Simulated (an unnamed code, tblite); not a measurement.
Removing and adding an electron: Be(SMe)2 (C2H6BeS2). Charge 0, multiplicity 1. Geometry: PBE-D4/def2-SVP. The unnamed code, gas phase; energy differences of separate SCF runs; the oxidised species was run as a doublet alone; the reduced species was run as a doublet alone.

Cartesian coordinates in Å:
```
Be 0.0418 -0.2826 -0.9981
S 1.2653 -1.6750 -0.5600
C 0.4551 -2.4352 0.9199
H 0.1823 -1.6773 1.6776
H 1.1933 -3.1290 1.3644
H -0.4420 -3.0112 0.6256
S -1.1815 1.1060 -1.4492
C -0.4715 2.5458 -0.5290
H -0.2741 2.3029 0.5316
H -1.2267 3.3532 -0.5716
H 0.4578 2.9024 -1.0113
```

The xTB rows come from tblite. HOMO above LUMO, or a gap near zero within one spin, warns that the state may not be the lowest or that an electron is smeared out.

| level | −HOMO (eV) | vertical IE (eV) | −LUMO (eV) | vertical EA (eV) | HOMO–LUMO gap (eV) | IE − EA (eV) | remarks |
| --- | --- | --- | --- | --- | --- | --- | --- |
| GFN1-xTB | 10.61 | 13.67 | 5.99 | 3.08 | 4.62 | 10.59 | – |
| GFN2-xTB | 10.65 | 13.33 | 6.79 | 4.08 | 3.86 | 9.24 | – |
| PBE-D4/def2-TZVP | 5.88 | 8.57 | 1.53 | – | 4.35 | – | gap within one spin near zero (+1 doublet) |
| PBE-D4/def2-TZVPD | 5.94 | – | 1.64 | -0.24 | 4.30 | – | HOMO above zero (-1 doublet), gap within one spin near zero (-1 doublet) |
| r2SCAN-D4/def2-TZVP | 6.12 | 8.70 | 1.22 | – | 4.91 | – | gap within one spin near zero (+1 doublet) |
| r2SCAN-D4/def2-TZVPD | 6.16 | – | 1.30 | -0.41 | 4.86 | – | HOMO above zero (-1 doublet) |
| PBE0-D4/def2-TZVP | 7.05 | 8.91 | 0.69 | – | 6.36 | – | – |
| PBE0-D4/def2-TZVPD | 7.09 | – | 0.83 | -0.42 | 6.26 | – | HOMO above zero (-1 doublet) |

   A HOMO above zero means that the electron is unbound at that level or that self-interaction error raises the level; the energy of removing that electron tells which. Raw xTB energy differences between charge states are shifted by several eV; the methods need an empirical correction for them. A negative affinity means that the extra electron isn't bound; its size then hangs on the basis.

Timing (inputs of 11 atoms) on Arm Neoverse V2, for example: PBE0-D4/def2-TZVP single point in the unnamed code (2 runs), 5.5 to 8 s each on 2 threads; r2SCAN-D4/def2-TZVP single point in the unnamed code (2 runs), 5.5 to 12 s each on 2 threads; r2SCAN-D4/def2-TZVPD single point in the unnamed code (2 runs), 8 to 45 s each on 2 threads. The hosts were shared with other jobs. The unnamed code was a development build.
